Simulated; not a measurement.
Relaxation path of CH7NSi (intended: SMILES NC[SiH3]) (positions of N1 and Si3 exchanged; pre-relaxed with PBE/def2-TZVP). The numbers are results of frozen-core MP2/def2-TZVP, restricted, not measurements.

```xyz
10

N     -1.2695    -0.1838     0.2065
C      0.1360    -0.4700    -0.3490
Si     1.2352     0.9195     0.5218
H      2.5197     0.1202     0.6831
H      1.6267     1.7535    -0.6936
H      0.0443    -0.4932    -1.4426
H      0.4026    -1.4706     0.0148
H     -1.9048    -0.9961     0.2737
H     -1.7264     0.5458    -0.3573
H     -1.0639     0.2748     1.1425
```
Charge 0, spin multiplicity 1.

Energy above the end point at the optimiser's evaluations (trial steps that it rejected included):

```
evaluation  kcal/mol
----------  --------
1               0.55
2               0.16
3               0.09
4               0.18
5               0.05
6               0.03
7               0.25
8               0.00
9               0.00
10              0.00
11              0.00
```

Distances along the way (Å):

| evaluation | N1–H4 | N1–H5 | Si3–H8 | Si3–H9 |
|---|---|---|---|---|
| 1 | 3.83 | 3.60 | 3.69 | 3.11 |
| 3 | 3.83 | 3.58 | 3.69 | 3.10 |
| 5 | 3.82 | 3.56 | 3.69 | 3.08 |
| 7 | 3.84 | 3.54 | 3.73 | 2.99 |
| 9 | 3.83 | 3.51 | 3.71 | 3.02 |
| 11 | 3.83 | 3.51 | 3.71 | 3.02 |

Outcome: it keeps the bonding that the shown geometry already has, which is not the intended one, SMILES [NH3+]C[SiH2-]; minimum (C1). Another start of this set ends 51.7 kcal/mol lower at this level (the intended structure, SMILES NC[SiH3]; C1).
